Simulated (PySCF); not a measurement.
A made-up structure of C2H3BS, closed shell:

```csv
atom,x (Å),y (Å),z (Å)
S1,-1.9740,0.9672,0.0103
B2,-0.3518,0.2494,0.0948
C3,0.9653,0.1464,0.7436
C4,0.7487,-0.6328,-0.3261
H5,1.7353,-0.4557,1.1537
H6,1.7489,0.3564,1.4579
H7,1.2668,-1.3740,-0.9184
```

It is relaxed with PBE-D4/def2-SVP and then PBE0-D4/def2-TZVP (PySCF 2.14 with density fitting (its default auxiliary sets; JK sets also for MP2 and CCSD(T))). Atoms count as bonded within 1.22 times the sum of their covalent radii (H–H: 0.88 Å). The end point is not checked to be a true minimum.

Does its bonding change? (Judge from chemistry; the calculation decides.)

By the calculation: Yes. Formed: none; broken: B2–C3, H5–H6.

Where it ends: The first stage lowers the energy by 5.78 eV in 25 steps. It ends as C₂H₃BS ([CH2][CH][B][S]):
```
7
angstrom
S -1.7149 1.5243 -0.5805
B -0.5106 0.4934 -0.3049
C 1.4348 -0.3600 1.0031
C 0.6183 -0.4731 -0.0471
H 2.2428 -1.0635 1.1748
H 1.3241 0.4397 1.7276
H 0.7705 -1.2929 -0.7459
```

Labels in which every atom is bracketed show which atoms are joined, not bond orders.

For scale, one of the runs: PBE0-D4/def2-TZVP relaxation, 148 basis functions, launched by `OMP_NUM_THREADS=2 python run.py`. Time: 83 s of wall clock on 2 CPU threads of an Arm Neoverse V1; the host was shared. Peak host memory: 1.4 GiB.
